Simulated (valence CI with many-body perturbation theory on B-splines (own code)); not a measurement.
Cm23+: E2, M1 decay

Calculated by valence CI with perturbative core correlation (CI+MBPT): five valence electrons over a frozen Dirac-Fock core [Xe] 4f14, radial functions for each j: 7 s, 7 p, 8 d, 6 f, 4 g, 1 h, with the one-electron correlation potential Σ1, the two-electron term Σ2, the three-electron term Σ3, Breit, model QED; selected CI, second order for the rest (own B-spline code, finite nucleus).

No measured spectrum was set against this ion. As an estimate, terms of the open shell hold to 2 to 4 % of their energy, and close levels can change places. Only levels of the ground parity were solved; by the run's estimate the other parity begins above the list, which can be wrong where configurations are misplaced.

Lines 51 to 100 of 120 in falling wavelength, among levels below 478070 cm⁻¹, chosen from the decays that carry over 1 % of a level's rate. Wavelengths and rates use the calculated energies, so an error of 4000 cm⁻¹ moves a line at 92.51 nm by 3.7 % and its rate by three times that or more. Electric multipoles are in the length gauge, E1 and E2 with the static RPA response of the core. Weak lines are less certain than strong ones. Lines between different terms over intervals too small for the method are left out, as are lines whose strength nearly cancels.

Levels are named by their leading jj configuration (3d3/2^4 stands for four electrons in 3d with j = 3/2), which in mixed levels can hold well under half, so a name can repeat and another be missing. Letters in brackets count levels of one name in rising energy.

| λ vac (nm) | Upper | Lower | Type | A (s⁻¹) | Branch % |
| --- | --- | --- | --- | --- | --- |
| 92.51 | (5d3/2^2 5d5/2^3) J=5/2 [c] | (5d3/2^3 5d5/2^2) J=7/2 [b] | M1 | 9.51e+03 | 27.4 |
| 92.11 | (5d3/2^2 5d5/2^3) J=1/2 [a] | (5d3/2^3 5d5/2^2) J=3/2 [a] | M1 | 2.20e+04 | 65.4 |
| 92.00 | (5d3/2 5d5/2^4) J=7/2 [a] | (5d3/2^2 5d5/2^3) J=5/2 [b] | M1 | 9.11e+03 | 16.2 |
| 91.00 | (5d3/2^2 5d5/2^3) J=13/2 | (5d3/2^3 5d5/2^2) J=11/2 | M1 | 3.81e+03 | 99.3 |
| 90.84 | (5d3/2 5d5/2^4) J=9/2 | (5d3/2^2 5d5/2^3) J=7/2 [b] | M1 | 5.32e+03 | 13.4 |
| 90.54 | (5d3/2^3 5d5/2^2) J=3/2 [a] | (5d3/2^4 5d5/2) J=5/2 | M1 | 2.61e+04 | 100.0 |
| 90.27 | (5d3/2 5d5/2^4) J=5/2 [a] | (5d3/2^2 5d5/2^3) J=7/2 [a] | M1 | 1.11e+04 | 14.0 |
| 89.77 | (5d3/2^2 5d5/2^3) J=5/2 [d] | (5d3/2^2 5d5/2^3) J=5/2 [a] | M1 | 2.00e+03 | 7.9 |
| 88.48 | (5d3/2 5d5/2^4) J=9/2 | (5d3/2^2 5d5/2^3) J=9/2 [b] | M1 | 1.53e+04 | 38.6 |
| 88.09 | (5d3/2 5d5/2^4) J=3/2 [a] | (5d3/2^2 5d5/2^3) J=5/2 [b] | M1 | 8.26e+03 | 11.8 |
| 88.03 | (5d3/2^2 5d5/2^3) J=3/2 [a] | (5d3/2^3 5d5/2^2) J=3/2 [a] | M1 | 2.32e+04 | 45.8 |
| 87.88 | (5d3/2^2 5d5/2^3) J=3/2 [b] | (5d3/2^3 5d5/2^2) J=1/2 | M1 | 2.30e+03 | 16.1 |
| 87.05 | (5d3/2^2 5d5/2^3) J=7/2 [b] | (5d3/2^3 5d5/2^2) J=5/2 [b] | M1 | 4.94e+02 | 5.0 |
| 86.86 | (5d3/2 5d5/2^4) J=3/2 [a] | (5d3/2^2 5d5/2^3) J=3/2 [a] | M1 | 2.77e+04 | 39.5 |
| 86.80 | (5d3/2^2 5d5/2^3) J=5/2 [b] | (5d3/2^3 5d5/2^2) J=3/2 [a] | M1 | 3.89e+03 | 14.3 |
| 85.47 | (5d3/2^2 5d5/2^3) J=5/2 [c] | (5d3/2^3 5d5/2^2) J=5/2 [b] | M1 | 7.53e+02 | 2.2 |
| 85.47 | (5d3/2 5d5/2^4) J=11/2 | (5d3/2^2 5d5/2^3) J=13/2 | M1 | 6.19e+03 | 13.6 |
| 85.23 | (5d3/2^2 5d5/2^3) J=9/2 [b] | (5d3/2^3 5d5/2^2) J=9/2 | M1 | 1.93e+04 | 56.2 |
| 84.89 | (5d3/2^2 5d5/2^3) J=5/2 [b] | (5d3/2^3 5d5/2^2) J=7/2 [a] | M1 | 8.59e+03 | 31.6 |
| 84.07 | (5d3/2^2 5d5/2^3) J=3/2 [b] | (5d3/2^3 5d5/2^2) J=5/2 [b] | M1 | 5.96e+03 | 41.7 |
| 83.22 | (5d3/2 5d5/2^4) J=3/2 [a] | (5d3/2^2 5d5/2^3) J=1/2 [a] | M1 | 2.14e+04 | 30.5 |
| 83.15 | (5d3/2^2 5d5/2^3) J=7/2 [b] | (5d3/2^3 5d5/2^2) J=9/2 | M1 | 5.42e+03 | 54.8 |
| 83.07 | (5d3/2 5d5/2^4) J=7/2 [a] | (5d3/2^2 5d5/2^3) J=9/2 [a] | M1 | 1.88e+04 | 33.6 |
| 82.77 | (5d3/2^3 5d5/2^2) J=9/2 | (5d3/2^4 5d5/2) J=5/2 | E2 | 1.75e+01 | 40.5 |
| 82.00 | (5d3/2^2 5d5/2^3) J=7/2 [c] | (5d3/2^3 5d5/2^2) J=7/2 [b] | M1 | 7.37e+03 | 38.6 |
| 81.54 | (5d3/2^2 5d5/2^3) J=7/2 [a] | (5d3/2^3 5d5/2^2) J=5/2 [a] | M1 | 6.48e+03 | 24.0 |
| 80.88 | (5d3/2^2 5d5/2^3) J=1/2 [b] | (5d3/2^3 5d5/2^2) J=1/2 | M1 | 1.12e+04 | 41.0 |
| 80.17 | (5d3/2^2 5d5/2^3) J=9/2 [b] | (5d3/2^3 5d5/2^2) J=11/2 | M1 | 6.34e+03 | 18.4 |
| 79.24 | (5d3/2^3 5d5/2^2) J=5/2 [b] | (5d3/2^4 5d5/2) J=5/2 | M1 | 4.18e+02 | 35.9 |
| 79.24 | (5d3/2^3 5d5/2^2) J=5/2 [b] | (5d3/2^4 5d5/2) J=5/2 | E2 | 9.57e+01 | 8.2 |
| 79.18 | (5d3/2 5d5/2^4) J=5/2 [a] | (5d3/2^2 5d5/2^3) J=5/2 [a] | M1 | 6.06e+04 | 76.2 |
| 79.15 | (5d3/2 5d5/2^4) J=11/2 | (5d3/2^2 5d5/2^3) J=9/2 [a] | M1 | 8.21e+03 | 18.0 |
| 78.91 | (5d3/2 5d5/2^4) J=7/2 [a] | (5d3/2^2 5d5/2^3) J=7/2 [a] | M1 | 1.64e+04 | 29.3 |
| 77.60 | (5d3/2 5d5/2^4) J=11/2 | (5d3/2^2 5d5/2^3) J=11/2 | M1 | 2.68e+04 | 58.7 |
| 76.76 | (5d3/2^2 5d5/2^3) J=9/2 [b] | (5d3/2^3 5d5/2^2) J=7/2 [a] | M1 | 5.74e+03 | 16.7 |
| 76.41 | (5d3/2^2 5d5/2^3) J=7/2 [c] | (5d3/2^3 5d5/2^2) J=5/2 [b] | M1 | 3.61e+03 | 18.9 |
| 76.13 | (5d3/2^3 5d5/2^2) J=1/2 | (5d3/2^4 5d5/2) J=5/2 | E2 | 4.87e+01 | 18.4 |
| 75.33 | (5d3/2^2 5d5/2^3) J=5/2 [c] | (5d3/2^3 5d5/2^2) J=3/2 [a] | M1 | 5.42e+03 | 15.6 |
| 75.32 | (5d3/2^2 5d5/2^3) J=3/2 [c] | (5d3/2^3 5d5/2^2) J=3/2 [b] | M1 | 4.52e+03 | 38.1 |
| 75.07 | (5d3/2^2 5d5/2^3) J=7/2 [b] | (5d3/2^3 5d5/2^2) J=7/2 [a] | M1 | 3.55e+02 | 3.6 |
| 74.24 | (5d3/2^2 5d5/2^3) J=3/2 [b] | (5d3/2^3 5d5/2^2) J=3/2 [a] | M1 | 4.68e+03 | 32.7 |
| 74.01 | (5d3/2^3 5d5/2^2) J=7/2 [b] | (5d3/2^4 5d5/2) J=5/2 | M1 | 5.40e+02 | 91.5 |
| 73.89 | (5d3/2^2 5d5/2^3) J=5/2 [c] | (5d3/2^3 5d5/2^2) J=7/2 [a] | M1 | 1.29e+04 | 37.3 |
| 73.39 | (5d3/2^2 5d5/2^3) J=7/2 [c] | (5d3/2^3 5d5/2^2) J=9/2 | M1 | 7.50e+03 | 39.3 |
| 72.92 | (5d3/2^2 5d5/2^3) J=9/2 [c] | (5d3/2^3 5d5/2^2) J=7/2 [b] | M1 | 7.74e+03 | 71.9 |
| 71.91 | (5d3/2^2 5d5/2^3) J=3/2 [a] | (5d3/2^3 5d5/2^2) J=5/2 [a] | M1 | 1.57e+04 | 31.0 |
| 71.85 | (5d3/2^2 5d5/2^3) J=5/2 [d] | (5d3/2^3 5d5/2^2) J=3/2 [b] | M1 | 6.86e+03 | 27.1 |
| 71.58 | (5d3/2 5d5/2^4) J=9/2 | (5d3/2^2 5d5/2^3) J=11/2 | M1 | 5.73e+03 | 14.5 |
| 70.31 | (5d3/2 5d5/2^4) J=7/2 [a] | (5d3/2^2 5d5/2^3) J=5/2 [a] | M1 | 2.36e+03 | 4.2 |
| 69.67 | (5d3/2 5d5/2^4) J=9/2 | (5d3/2^2 5d5/2^3) J=7/2 [a] | M1 | 8.43e+03 | 21.3 |

The run behind this took 6.3 min of wall time on one thread of Arm Neoverse V1. The host was shared with other jobs.
